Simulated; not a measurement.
All-electron atom: Nd4+ in [Xe] 4f2.

Calculated with a radial shooting solver on a logarithmic mesh with Libxc functionals: scalar-relativistic Kohn-Sham, BP86, spin-polarised, spherical densities, finite nucleus; open shells are filled with parallel spins first (spin-orbit coupling, left out, can overturn this in heavy ions); Fermi nuclear charge, rms radius 4.9123 fm.

Energy parts (hartree):
total: -9622.0286
kinetic: 10240.2875
electron-nucleus: -23263.2466
Hartree: 3622.7661
exchange-correlation: -221.8357

Orbitals (lengths in bohr, moments of r in powers of bohr):
orbital  occ.  eigenvalue (hartree)      <r>      <r^2>   <1/r>      <r^4>
1s down     1             -1596.943  0.02363  0.0007599   66.04  1.526e-06
1s up       1             -1596.943  0.02363  0.0007599   66.04  1.526e-06
2s up       1             -259.9008   0.1010    0.01203   15.26  0.0002488
2s down     1             -259.9005   0.1010    0.01203   15.26  0.0002488
2p up       3             -232.5508  0.08880   0.009624   14.39  0.0001832
2p down     3             -232.5506  0.08880   0.009624   14.39  0.0001832
3s up       1             -57.96030   0.2664    0.08107   5.561   0.009932
3s down     1             -57.93585   0.2663    0.08102   5.562   0.009920
3p up       3             -49.33325   0.2646    0.08111   5.254    0.01038
3p down     3             -49.30896   0.2645    0.08106   5.256    0.01036
3d up       5             -37.35114   0.2418    0.06886   4.985   0.008494
3d down     5             -37.33230   0.2417    0.06879   4.987   0.008475
4s up       1             -13.07746   0.6048     0.4125   2.338     0.2468
4s down     1             -13.01340   0.6047     0.4124   2.338     0.2467
4p up       3             -10.23684   0.6392     0.4642   2.157     0.3209
4p down     3             -10.17282   0.6392     0.4642   2.157     0.3211
4d up       5              -6.19247   0.6975     0.5631   1.897     0.5108
4d down     5              -6.12896   0.6978     0.5638   1.896     0.5130
5s up       1              -3.07127    1.394      2.174  0.9533      6.772
5s down     1              -3.03803    1.401      2.196  0.9471      6.914
5p up       3              -2.31476    1.572      2.775  0.8336      11.24
5p down     3              -2.28965    1.582      2.808  0.8271      11.51
4f up       2              -1.85918   0.8962      1.000   1.414      2.215
4f down     0              -1.80151   0.9052      1.024   1.406      2.353

The highest occupied level is 4f up at -50.591 eV. The spin density at the nucleus is 0.272 e/bohr^3 (1s 0.005, 2s -0.173, 3s -3.531, 4s 0.022, 5s 3.949). Summed over all electrons, <r^2> = 33.79 bohr^2, which gives a Langevin (diamagnetic) susceptibility term of -26.8 x 10^-6 cm^3/mol. The electron density at the nucleus is 4.727e+05 e/bohr^3 (large components only). Spin moment in Bohr magnetons: 2. The density falls to 0.001 e/bohr^3 at r = 3.22 bohr.

Run time: the run behind this took 4.1 s (wall time) on one thread (processor not recorded).
